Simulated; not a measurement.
A geometry optimisation was started from the structure below. [ZnH2]+ (intended: bonds Zn1–H2, Zn1–H3), bond Zn1-H3 stretched by 1.4 A.

```xyz
3

Zn     0.0766    -0.4597     0.0248
H      0.3230    -1.9377     0.1045
H     -0.3997     2.3973    -0.1293
```
Charge +1, spin multiplicity 2.

Does this structure survive relaxation with frozen-core CCSD(T)/def2-TZVP, unrestricted as run, and what comes out?

After 8 energy evaluations the energy has fallen by 7.76 kcal/mol and the intended bonds are there. Against the start: Newly counted as bonds: Zn1–H3 (2.90 → 1.67 Å). The end point (D∞h): saddle of order 2, 127i, 127i cm⁻¹. The lowest imaginary mode moves mainly H2, H3.
Pushed off the saddle, the structure relaxes by a further 0.10 kcal/mol and now the bonds are those of the previous point (now against before: sorted bond angles differing by up to 28°). The end point (C2v): minimum.

Final geometry:
Bond lengths (Å): Zn1–H2 1.660, Zn1–H3 1.659; angles (°): H2–Zn1–H3 151.5.

<S²> of the reference determinant is 0.91 against 0.75 for a pure state. Frozen core orbitals: 5, fewer than the noble-gas cores hold. The multiplicity was held at 2; other spin states were not compared, and one may lie lower. Bonds are judged by distance (1.2 times the sum of covalent radii, 1.32 for bridging hydrogen, 1.5 where pieces are held stiffly; atoms across a flat four-ring of two O, N, S or halogen bridges, and doubly bridged s-block atoms, are not joined).
